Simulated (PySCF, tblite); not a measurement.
Isomers of C4H8F3NSi2. Method: GFN2-xTB as coded in tblite; computed harmonic values from a numerical Hessian at the method's own geometry, unscaled. Errors from tens to a few hundred cm⁻¹ against measured bands are possible. Modes of hydrogen on silicon can be 10 to 20 % off. One conformer each.

Electronic energies: PBE0/pcSseg-1 single points on the GFN2-xTB geometries (PySCF, gas phase).

| SMILES | electronic energy, lowest = 0 (kJ/mol) |
| --- | --- |
| C#CC[SiH2]N[SiH2]C(F)(F)F | 132.8 |
| C[Si@]([SiH3])(C#N)CC(F)(F)F | 0.0 |
| C#CCN[SiH2][SiH2]C(F)(F)F | 252.9 |

Question: How do GFN2-xTB zero-point energies change the relative energies?

Answer: 
```csv
SMILES,ZPE (kJ/mol),of it from modes above 1550 cm⁻¹,electronic (kJ/mol),"with ZPE, lowest = 0 (kJ/mol)",lowest mode (cm⁻¹),rings
C[Si@]([SiH3])(C#N)CC(F)(F)F,289.1,144.9,0.0,0.0,18,0
C#CC[SiH2]N[SiH2]C(F)(F)F,281.8,144.7,132.8,125.5,22,0
C#CCN[SiH2][SiH2]C(F)(F)F,282.2,141.9,252.9,246.0,15,0
```

The zero-point energies span 7.3 kJ/mol, from `C#CC[SiH2]N[SiH2]C(F)(F)F` to `C[Si@]([SiH3])(C#N)CC(F)(F)F`. The order is unchanged.

Question: And how do the electronic energies of GFN2-xTB itself compare?

Answer: `C[Si@]([SiH3])(C#N)CC(F)(F)F` 80.4; `C#CC[SiH2]N[SiH2]C(F)(F)F` 0.0; `C#CCN[SiH2][SiH2]C(F)(F)F` 100.1 kJ/mol, lowest = 0. Against the energies above, taken from the same isomer `C[Si@]([SiH3])(C#N)CC(F)(F)F`, the largest difference is 233.2 kJ/mol.

Wall times with 18 atoms in the input: PBE0/pcSseg-1 NMR shielding in PySCF (3 runs), 72 s to 1.9 min each. They ran on one thread of Arm Neoverse N1 or Arm Neoverse V1. The hosts were shared with other jobs, which can slow a run.
